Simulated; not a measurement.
Reaction (redistribution): `BC[SiH](N)Cl` + `[SiH3][SiH2]S` → `N[SiH]([SiH3])Cl` + `BC[SiH2]S`

Isolated molecules relaxed with PBE0-D4/def2-TZVP; ΔE leaves out vibrations. CCSD(T)/CBS adds triple-zeta CCSD(T) − MP2 to the extrapolated MP2 energy (def2 sets, frozen cores). DFT in def2-TZVPP. B3LYP here is the variant with VWN-RPA as its local correlation; programs differ in this. Each species was taken in one conformer, which may not be the lowest.

`BC[SiH](N)Cl`:

```xyz
12

B    -1.157   -0.082   -1.727
C    -0.979   -0.250   -0.206
Si    0.714    0.367    0.293
N     0.983    0.010    1.937
Cl    2.101   -0.496   -0.992
H    -1.431    0.992   -2.184
H    -0.992   -0.999   -2.476
H    -1.042   -1.285    0.144
H    -1.644    0.390    0.386
H     0.876    1.825    0.118
H     1.756    0.445    2.417
H     0.814   -0.918    2.292
```

`[SiH3][SiH2]S`:

```xyz
9

Si    0.739   -1.064    0.852
Si   -0.531    0.218   -0.635
S    -0.164    2.266   -0.122
H     2.180   -0.729    0.711
H     0.544   -2.508    0.553
H     0.310   -0.796    2.250
H    -0.128   -0.056   -2.041
H    -1.977   -0.108   -0.505
H    -0.972    2.779   -1.065
```

`N[SiH]([SiH3])Cl`:

```xyz
10

N    -0.495    1.676   -0.374
Si    0.511    0.536    0.399
Si   -0.338   -1.613    0.052
Cl    2.474    0.502   -0.297
H    -0.795    1.531   -1.325
H    -0.403    2.658   -0.169
H     0.613    0.939    1.822
H     0.616   -2.630    0.564
H    -0.533   -1.821   -1.409
H    -1.648   -1.778    0.737
```

`BC[SiH2]S`:

```xyz
11

B     1.250   -0.757   -1.179
C     0.804   -0.230    0.192
Si   -0.929    0.498    0.000
S    -1.580    1.466    1.793
H     1.840   -0.048   -1.942
H     0.958   -1.863   -1.535
H     1.403    0.596    0.585
H     0.679   -1.007    0.953
H    -1.882   -0.574   -0.382
H    -0.955    1.578   -1.016
H    -1.589    0.343    2.531
```

```
             level  ΔE (kJ/mol)  difference from CCSD(T)/CBS
            PBE-D4          6.6                         -2.3
         r2SCAN-D4          8.8                         -0.1
           PBE0-D4          8.5                         -0.4
          B3LYP-D4          7.5                         -1.4
           ωB97X-V          9.1                          0.2
           ωB97M-V          9.4                          0.5
            B2PLYP          7.3                         -1.6
               PBE          5.6                         -3.3
            r2SCAN          8.6                         -0.3
              PBE0          7.6                         -1.3
             B3LYP          5.9                         -3.0
     HF/def2-TZVPP          8.9                          0.0
    MP2/def2-TZVPP          9.5                          0.6
SCS-MP2/def2-TZVPP          8.7                         -0.2
   CCSD/def2-TZVPP          9.7                          0.8
CCSD(T)/def2-TZVPP          9.5                          0.6
     HF/def2-QZVPP          8.7                         -0.2
    MP2/def2-QZVPP          9.1                          0.2
SCS-MP2/def2-QZVPP          8.4                         -0.5
      HF/CBS(def2)          8.7                         -0.2
     MP2/CBS(def2)          8.9                          0.0
    CCSD/CBS(def2)          9.2                          0.3
       CCSD(T)/CBS          8.9                            0
```

Largest T1 diagnostic among the species: 0.012.

CCSD(T)/CBS has its own doubt, a few kJ/mol and more with outer-core shells, so smaller differences from it don't rank the levels.

Wall-clock times of runs on species here (9 to 12 atoms): PBE-D4/def2-TZVPP single point (4 runs), 2.6 to 4.1 s each on 2 to 4 threads; B3LYP-D4/def2-TZVPP single point (4 runs), 4.8 to 8.5 s each on 2 to 4 threads; wB97X-V/def2-TZVPP single point (4 runs), 8 to 14 s each on 2 to 4 threads; wB97M-V/def2-TZVPP single point (4 runs), 12 to 20 s each on 2 to 4 threads; PBE0-D4/def2-TZVP relaxation (4 runs), 16 to 72 s each on 2 to 4 threads; PBE0-D4/def2-TZVP vibrational analysis (3 runs), 1.8 to 3.4 min each on 2 threads. They ran on Arm Neoverse V1 or Arm Neoverse V2 (where recorded). Some hosts were shared, and the program was a development build.
